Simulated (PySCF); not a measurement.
Can point charges reproduce the dipole moment of `c1cc(C)c(SC)cp1`?

Coordinates (GFN2-xTB, Å) and charges (e) from the PBE0/pcSseg-1 density (PySCF):

```json
{"atom": "C1", "x": "3.039", "y": "0.275", "z": "-0.520", "Mulliken": "-0.3979", "IAO": "-0.5081", "Hirshfeld": "-0.1131", "ESP-fitted": "-0.4249"}
{"atom": "S2", "x": "1.607", "y": "-0.832", "z": "-0.622", "Mulliken": "+0.0559", "IAO": "+0.1457", "Hirshfeld": "+0.0413", "ESP-fitted": "-0.0960"}
{"atom": "C3", "x": "0.240", "y": "0.124", "z": "-0.009", "Mulliken": "-0.2058", "IAO": "-0.0925", "Hirshfeld": "-0.0149", "ESP-fitted": "-0.3111"}
{"atom": "C4", "x": "0.401", "y": "1.427", "z": "0.412", "Mulliken": "-0.3639", "IAO": "-0.4041", "Hirshfeld": "-0.1274", "ESP-fitted": "+0.1464"}
{"atom": "P5", "x": "-0.849", "y": "2.460", "z": "1.025", "Mulliken": "+0.4752", "IAO": "+0.3695", "Hirshfeld": "+0.0762", "ESP-fitted": "-0.2730"}
{"atom": "C6", "x": "-2.198", "y": "1.385", "z": "0.926", "Mulliken": "-0.3905", "IAO": "-0.3902", "Hirshfeld": "-0.1158", "ESP-fitted": "+0.1477"}
{"atom": "C7", "x": "-2.140", "y": "0.086", "z": "0.464", "Mulliken": "+0.0328", "IAO": "-0.1354", "Hirshfeld": "-0.0456", "ESP-fitted": "-0.6174"}
{"atom": "C8", "x": "-0.994", "y": "-0.547", "z": "0.010", "Mulliken": "-0.3249", "IAO": "+0.0139", "Hirshfeld": "+0.0053", "ESP-fitted": "+0.5166"}
{"atom": "C9", "x": "-1.063", "y": "-1.963", "z": "-0.467", "Mulliken": "-0.1372", "IAO": "-0.4324", "Hirshfeld": "-0.1234", "ESP-fitted": "-0.3726"}
{"atom": "H10", "x": "2.888", "y": "1.146", "z": "-1.152", "Mulliken": "+0.1620", "IAO": "+0.1601", "Hirshfeld": "+0.0495", "ESP-fitted": "+0.1505"}
{"atom": "H11", "x": "3.224", "y": "0.560", "z": "0.512", "Mulliken": "+0.1620", "IAO": "+0.1602", "Hirshfeld": "+0.0495", "ESP-fitted": "+0.1509"}
{"atom": "H12", "x": "3.875", "y": "-0.309", "z": "-0.894", "Mulliken": "+0.1640", "IAO": "+0.1761", "Hirshfeld": "+0.0587", "ESP-fitted": "+0.2135"}
{"atom": "H13", "x": "1.382", "y": "1.880", "z": "0.371", "Mulliken": "+0.1291", "IAO": "+0.1560", "Hirshfeld": "+0.0367", "ESP-fitted": "+0.1179"}
{"atom": "H14", "x": "-3.154", "y": "1.772", "z": "1.255", "Mulliken": "+0.1309", "IAO": "+0.1636", "Hirshfeld": "+0.0440", "ESP-fitted": "+0.1063"}
{"atom": "H15", "x": "-3.059", "y": "-0.488", "z": "0.452", "Mulliken": "+0.0858", "IAO": "+0.1490", "Hirshfeld": "+0.0499", "ESP-fitted": "+0.2229"}
{"atom": "H16", "x": "-0.742", "y": "-2.025", "z": "-1.507", "Mulliken": "+0.1501", "IAO": "+0.1599", "Hirshfeld": "+0.0403", "ESP-fitted": "+0.1008"}
{"atom": "H17", "x": "-2.074", "y": "-2.353", "z": "-0.385", "Mulliken": "+0.1221", "IAO": "+0.1488", "Hirshfeld": "+0.0493", "ESP-fitted": "+0.1213"}
{"atom": "H18", "x": "-0.392", "y": "-2.591", "z": "0.118", "Mulliken": "+0.1503", "IAO": "+0.1599", "Hirshfeld": "+0.0399", "ESP-fitted": "+0.1001"}
```

Task: Compute μ = Σ q r for each scheme (1 e·Å = 4.803 D) and compare with the dipole of the full density.

Result: The full density gives (0.82, -0.99, -0.51) D, 1.39 D in size; dipole vectors point from the negative to the positive end.

| scheme | μx | μy | μz | size (D) | share of the full size (%) | angle to the full dipole (°) |
| --- | --- | --- | --- | --- | --- | --- |
| Mulliken | 1.17 | 0.26 | -0.14 | 1.21 | 87 | 62 |
| IAO | 0.96 | -0.05 | -0.21 | 0.99 | 71 | 46 |
| Hirshfeld | 1.07 | -0.47 | -0.38 | 1.23 | 89 | 25 |
| ESP-fitted | 0.86 | -0.94 | -0.49 | 1.36 | 98 | 3 |

Task: Which set comes closest?

Result: Length of the difference vector: ESP-fitted 0.07 D, Hirshfeld 0.59 D, IAO 1.00 D, Mulliken 1.35 D. Closest: ESP-fitted. The schemes that divide the density aren't constrained to reproduce the dipole.

Task: What is left for the Hirshfeld atoms' own dipoles?

Result: The Hirshfeld atoms' densities add up to the full density, so μ = Σ q r + Σ (atomic dipoles). The atomic dipoles sum to (0.82, -0.99, -0.51) − (1.07, -0.47, -0.38) = (-0.25, -0.52, -0.12) D, 0.59 D in size.

Task: With the origin at the mean of the coordinates, (0.000, 0.000, -0.001) Å, which are the largest single terms, by size, of the ESP-fitted dipole along the direction of the full one?

Result: C7 +4.45, C1 -3.67, P5 +3.46, H12 +2.92, C6 -1.87 D; all 18 atoms together +1.36 D. The single terms depend on the origin, their sum doesn't.

Task: Give the size of the full dipole in other units.

Result: 1.39 D = 0.545 au = 0.288 e·Å = 4.62 × 10⁻³⁰ C·m.

Geometry: GFN2-xTB, one conformer, isolated molecule.

Conformer computed: `[CH3:1][S:2][c:3]1[cH:4][p:5][cH:6][cH:7][c:8]1[CH3:9]`: C1–S2–C3–C4 0°.

Run time: the PBE0/pcSseg-1 NMR shielding run behind this (18 atoms in its input) took 36 s on one thread of Arm Neoverse V2, with a peak memory of 1 GiB. The host was shared with other jobs.
